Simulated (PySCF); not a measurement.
Intended: FK, charge +1, doublet, at the geometry of the source list (a state made from the parent by changing its charge; the spin is typed, not shown lowest), M06/def2-SV(P) (PySCF).

PySCF was given this input:
```python
from pyscf import gto, scf, dft

mol = gto.Mole()
mol.atom = '''
K    -0.53980000   -0.44520000   -0.72920000
F    -0.37786000   -0.31164000   -0.51044000
'''
mol.basis = 'def2-sv(p)'
mol.charge = 1
mol.spin = 1
mol.verbose = 3
mol.build()

mf = dft.UKS(mol)
mf.xc = 'm06'
mf.kernel()
mf.analyze()
```

What the program printed (banner, timings and long lists left out):

```
converged SCF energy = -636.650896211421  <S^2> = 0.75191721  2S+1 = 2.0019163
**** MO energy ****
                             alpha | beta                alpha | beta
MO #1   energy= -134.178977047664  | -134.178264126311  occ= 1 | 1
MO #2   energy= -33.306053944132   | -33.3015478478385  occ= 1 | 1
MO #3   energy= -16.4756041737335  | -16.4748063587252  occ= 1 | 1
MO #4   energy= -14.5661434288317  | -14.5658796626873  occ= 1 | 1
MO #5   energy= -14.5660572061803  | -14.5657962016335  occ= 1 | 1
MO #6   energy= -13.4332291509746  | -13.4305732763621  occ= 1 | 1
MO #7   energy= -3.61189027960379  | -3.60272402703179  occ= 1 | 1
MO #8   energy= -3.4905372937101   | -3.48830096664672  occ= 1 | 1
MO #9   energy= -3.49029706915491  | -3.48803433109763  occ= 1 | 1
MO #10  energy= -1.72467461336718  | -1.71292075774328  occ= 1 | 1
MO #11  energy= -1.25484850676126  | -1.24533100546027  occ= 1 | 1
MO #12  energy= -1.25440605931939  | -1.24502615586815  occ= 1 | 1
MO #13  energy= -0.539603592514393 | -0.533219684491533 occ= 1 | 1
MO #14  energy= -0.439584609297906 | -0.362972664310647 occ= 1 | 0
MO #15  energy= -0.317896697359807 | -0.317777047672523 occ= 0 | 0
MO #16  energy= -0.31771916452036  | -0.317468957554144 occ= 0 | 0
MO #17  energy= -0.238990049281444 | -0.27713170670278  occ= 0 | 0
MO #18  energy= -0.238967144052548 | -0.277073865375754 occ= 0 | 0
MO #19  energy= -0.212042003024555 | -0.25647205945593  occ= 0 | 0
MO #20  energy= -0.147368329063438 | -0.13318353917305  occ= 0 | 0
MO #21  energy= -0.0882432101401483 | -0.109717042838873 occ= 0 | 0
MO #22  energy= -0.0882057967294392 | -0.109585795682467 occ= 0 | 0

To work with the spin densities directly, `use mulliken_meta_spin()` only printing them here.

 ** Mulliken spin pop alpha/beta on meta-lowdin orthogonal AOs **
 ** Mulliken Spin Density (per atom)  **
spin density of  0 K =      0.63457
spin density of  1 F =      0.36543
 ** Mulliken pop alpha/beta on meta-lowdin orthogonal AOs **
 ** Mulliken atomic charges   ( Nelec_alpha | Nelec_beta ) **
charge of  0K =      0.41025  (     9.61216      8.97759 )
charge of  1F =      0.58975  (     4.38784      4.02241 )

WARN: System has nonzero charge 1; the dipole moment is origin-dependent.
Location of origin: [0. 0. 0.]

Dipole moment(X, Y, Z, Debye): -2.91374, -2.40353, -3.93657
```

Task: Diagnose this run.

Result: Atom 2 was placed far too close to atom 1. The run ends without an error, but with the wrong result: -636.65090 Eh against -699.23809 Eh for the correct input (62.59 Eh). Signs: nuclear repulsion 298.47 Eh in place of 44.77 Eh; electrons on the grid 26.999 in place of 27.000. Mend: move it back to a bonding distance.
```diff
-F    -0.37786000   -0.31164000   -0.51044000
+    F     0.53980000    0.44520000    0.72920000
 '''
```
